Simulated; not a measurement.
Reactions of C3H5F3, SMILES `FCC(F)CF`.

Calculated with an electronic-structure code (gas phase, PBE0-D4/def2-TZVP geometries, no zero-point term in ΔE). CBS: MP2 limit from def2 TZ/QZ plus the TZ coupled-cluster correction, frozen cores. This one scheme is used for every species. Functionals use def2-TZVPP. Each species was taken in one conformer, which may not be the lowest.

```csv
reaction,r2SCAN-D4 (kcal/mol),PBE-D4 (kcal/mol),ωB97M-V (kcal/mol),ωB97X-V (kcal/mol),CCSD(T)/CBS(def2) (kcal/mol)
`FCC(F)CF` + `O=CO` → `O=COCF` + `FCCF`,7.5,7.5,8.0,7.4,7.9
`FCC(F)CF` + `[SiH3]CS` → `FCSC[SiH3]` + `FCCF`,1.9,0.5,2.8,2.8,2.6
`FCC(F)CF` + `CC(F)F` → `CC(F)(F)C(F)CF` + `CF`,0.2,1.0,0.1,0.2,0.1
`FCC(F)CF` + `S[SiH2]Cl` → `FCS[SiH2]Cl` + `FCCF`,5.1,3.5,5.8,5.9,5.6
`FCC(F)CF` + `O[SiH3]` → `FCO[SiH3]` + `FCCF`,5.8,5.2,6.2,5.6,6.8
`FCC(F)CF` + CH₄ → `CCC(F)CF` + H–F,-7.9,-8.7,-8.7,-8.1,-11.8
```

Largest T1 diagnostic: 0.016, for `O=CO`.

Wall times of runs on species here: PBE0-D4/def2-TZVP vibrational analysis (13 runs), 1.2 s to 4.8 min each. They ran on 2 to 4 threads of various AMD EPYC, Arm Neoverse and Intel Xeon processors (where recorded), plus one NVIDIA H100 GPU for one of the runs. Some shared hosts and GPUs; development build.
